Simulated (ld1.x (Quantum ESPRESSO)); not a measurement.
Wu–Cohen RRKJ dataset for astatine, scalar-relativistic all-electron reference.

astatine (At), norm-conserving RRKJ (Kleinman–Bylander form), made with ld1.x (Quantum ESPRESSO) 7.5 (Wu–Cohen, scalar-relativistic). Core [Kr] 4d10 4f14, reference 5s2 5p6 5d10 6s2 6p5. Waves: 5s (bound): rc 1.25 bohr; 5p (bound): rc 1.25 bohr; 5d (bound): rc 1.90 bohr. Local part: all-electron potential smoothed inside 1.70 bohr (lloc = -1). Core correction: Bessel-smoothed model core, default radius (core density twice the valence density).

Occupied shells without a wave of their own: 6p, 6s. They enter only through the test configuration that unscreens the potential, and ld1.x also counts them in the model core charge.

All-electron outer shells of the reference configuration (Wu–Cohen, scalar-relativistic, ld1.x):

```json
{"shell": "4d", "level (eV)": "-488.61", "outermost node (bohr)": "0.18", "outermost maximum (bohr)": "0.37"}
{"shell": "4f", "level (eV)": "-194.51", "outermost node (bohr)": "–", "outermost maximum (bohr)": "0.33"}
{"shell": "5s", "level (eV)": "-186.52", "outermost node (bohr)": "0.43", "outermost maximum (bohr)": "0.74"}
{"shell": "5p", "level (eV)": "-116.78", "outermost node (bohr)": "0.46", "outermost maximum (bohr)": "0.81"}
{"shell": "5d", "level (eV)": "-39.57", "outermost node (bohr)": "0.49", "outermost maximum (bohr)": "0.97"}
{"shell": "6s", "level (eV)": "-19.43", "outermost node (bohr)": "0.93", "outermost maximum (bohr)": "1.70"}
{"shell": "6p", "level (eV)": "-6.69", "outermost node (bohr)": "1.07", "outermost maximum (bohr)": "2.16"}
```

(1) Does the generator finish with these settings?

## Answers

(1) No. ld1.x (Quantum ESPRESSO) 7.5 stopped with "run_pseudo: Errors in PS-KS equation": the pseudo-atom solver did not find the valence states with the expected number of nodes, which is the usual sign of a ghost state. Before that it printed "Warning: n=2, l=0 expected 1 nodes, found 2".

The calculation behind this lasted 0.67 s of wall time on one thread (processor not recorded).
